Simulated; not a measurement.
Species: Po XLVI. Configuration: [Kr] 4d3.

Calculated with a radial shooting solver on a logarithmic mesh with Libxc functionals: Dirac Kohn-Sham, LB94 model potential, spin-unpolarised, spherical densities, finite nucleus; open shells fill j = l - 1/2 first; Fermi nuclear charge, rms radius 5.5628 fm.

Energy parts (eV):
| part | energy |
|---|---|
| kinetic | 674502.07 |
| electron-nucleus | -1354694.62 |
| Hartree | 120740.45 |
(The LB94 potential has no energy functional, so no total or exchange-correlation energy is given.)

Orbitals (lengths in bohr, moments of r in powers of bohr; r(90%) holds 90 % of the orbital's charge):
orbital  occ.  eigenvalue (eV)  r(90%)  small-component weight
1s1/2       2        -95529.43  0.0285                1.03e-01
2s1/2       2        -19052.31   0.101                2.40e-02
2p1/2       2        -18422.11  0.0884                2.41e-02
2p3/2       4        -15946.32   0.101                2.11e-02
3s1/2       2        -6237.900   0.244                8.26e-03
3p1/2       2        -5953.478   0.236                8.22e-03
3p3/2       4        -5384.434   0.257                7.37e-03
3d3/2       4        -4922.172   0.231                7.23e-03
3d5/2       6        -4800.907   0.237                7.00e-03
4s1/2       2        -2848.888   0.480                3.51e-03
4p1/2       2        -2724.525   0.479                3.46e-03
4p3/2       4        -2543.740   0.512                3.16e-03
4d3/2       3        -2346.355   0.504                3.03e-03
4d5/2       0        -2308.131   0.513                2.96e-03
5s1/2       0        -1638.760   0.805                1.90e-03
5p1/2       0        -1579.316   0.812                1.86e-03
5p3/2       0        -1499.794   0.854                1.75e-03

The highest occupied level is 4d3/2 at -2346.4 eV. For comparison, the ionisation energy in NIST's Atomic Spectra Database is 2345 eV (theoretical). In exact Kohn-Sham theory the highest level is minus the ionisation energy; the functional's error, spin-orbit coupling or QED terms that a run lacks, the filling of open shells and the uncertainty of a tabulated value can all part the two. The density falls to 0.001 e/bohr^3 at r = 0.94 bohr. Summed over all electrons, <r^2> = 2.070 bohr^2, which gives a Langevin (diamagnetic) susceptibility term of -1.64 x 10^-6 cm^3/mol.

Beside tabulated values, note that spin-unpolarised runs miss the spin-polarisation part of the exchange energy of open shells.

The calculation behind this needed 0.08 s on one thread (processor not recorded).
